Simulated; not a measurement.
Db4+, 101 electrons, occupied as [Rn] 5f14 6d1. Method: Dirac Kohn-Sham, PBE, spin-unpolarised, spherical densities, finite nucleus; open shells fill j = l - 1/2 first; Fermi nuclear charge, rms radius 5.96 fm (estimated from 0.836 A^(1/3) + 0.57 fm); computed with a radial shooting solver on a logarithmic mesh with Libxc functionals.

Radial electron density D(r) = 4 pi r^2 rho(r):

```
   r/bohr * D(r) (the largest magnitude, 208, reaches the edge; | marks zero)
0.0007584 |        *
 0.001028 |            *
 0.001404 |                  *
 0.001903 |                        *
   0.0026 |                               *
 0.003523 |                                      *
 0.004814 |                                            *
 0.006524 |                                              *
 0.008912 |                                            *
  0.01208 |                                         *
   0.0165 |                                        *
  0.02236 |                                              *
  0.03055 |                                                      *
  0.04141 |                                                    *
  0.05657 |                                             *
  0.07666 |                                                 *
   0.1047 |                                                      *
   0.1419 |                                         *
   0.1939 |                                      *
   0.2628 |                                       *
    0.359 |                     *
   0.4866 |               *
   0.6648 |             *
   0.9009 |        *
    1.231 |    *
    1.668 | *
    2.279 *
    3.088 *
    4.219 *
    5.718 *
```

D(r) has 5 maxima, at r = 0.00663, 0.0344, 0.0982, 0.235, 0.536 bohr, and minima at 0.0149, 0.0603, 0.171, 0.475 bohr, inside which lie 2.17, 10.67, 30.39, 63.73 electrons.

Timing: the calculation behind this needed 0.21 s of wall time on one thread (processor not recorded).
